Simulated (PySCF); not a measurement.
CH2BNS.
SMILES: `[H]B([H])N=C=S`

Computed with PySCF 2.14.0, density-fitted response routines, TDDFT CAM-B3LYP/def2-SVPD, vertical, gas phase, core orbitals frozen in the response. Isolated species at its PBE0-D3(BJ)/def2-SVP geometry, gas phase.

Broadening: Gaussians 0.5 eV wide at half height, area fixed by f = 4.319×10⁻⁹ ∫ε dν̃. The cross-section is σ = 3.8235×10⁻²¹ ε cm², given in Mb (10⁻¹⁸ cm²). The width is an assumption, not a result. The curve ends short of the highest state used, and states not computed would add to its high-energy end.

```tsv
E (eV)	σ (Mb)
2.74	0.00
2.87	0.00
3.01	0.00
3.15	0.00
3.29	0.00
3.43	0.00
3.57	0.00
3.71	0.00
3.85	0.00
3.99	0.01
4.13	0.06
4.27	0.43
4.41	1.97
4.55	5.91
4.68	11.10
4.82	14.38
4.96	12.07
5.10	6.55
5.24	2.30
5.38	0.52
5.52	0.08
5.66	0.01
5.80	0.00
5.94	0.01
6.08	0.18
6.22	1.59
6.36	9.73
6.49	36.97
6.63	105.45
6.77	198.85
6.91	246.22
7.05	199.90
7.19	107.80
7.33	41.10
7.47	13.37
7.61	4.67
```

Question: Locate the maxima and give the states behind the curve.

Answer: 257 nm (4.83 eV), ε about 3800, made up of S2 (100%); 179 nm (6.91 eV), ε about 64000, made up of S6 (97%) (ε in L mol⁻¹ cm⁻¹; maxima over ε = 5, shares over 10%). The states used: S1 3.49 eV (f 0.0000); S2 4.83 eV (f 0.070); S3 5.82 eV (f 0.0000); S4 6.04 eV (f 0.0000); S5 6.74 eV (f 0.045); S6 6.91 eV (f 1.159); S7 7.39 eV (f 0.028); S8 7.41 eV (f 0.0000); S9 7.57 eV (f 0.0003); S10 8.21 eV (f 0.0064).

Question: Does any computed singlet lie in the visible range?

Answer: No computed singlet lies in the visible range (380 to 750 nm); the lowest, at 356 nm, stands 0.22 eV above its violet end (3.26 eV).

Question: What would ε be at 6.91 eV, the highest of these maxima, with half the width (0.25 eV)?

Answer: About 126000 L mol⁻¹ cm⁻¹ against 64400, a factor of about 1.96; a lone state at its own centre would give exactly 2.

Question: Coming from long wavelengths, where does ε first pass 100 L mol⁻¹ cm⁻¹?

Answer: At about 291 nm (4.26 eV), 0.78 eV above S1.

Timing: the TDDFT CAM-B3LYP/def2-SVPD run behind this (6 atoms in its input) needed 4.5 s of wall time on one thread (processor not recorded).
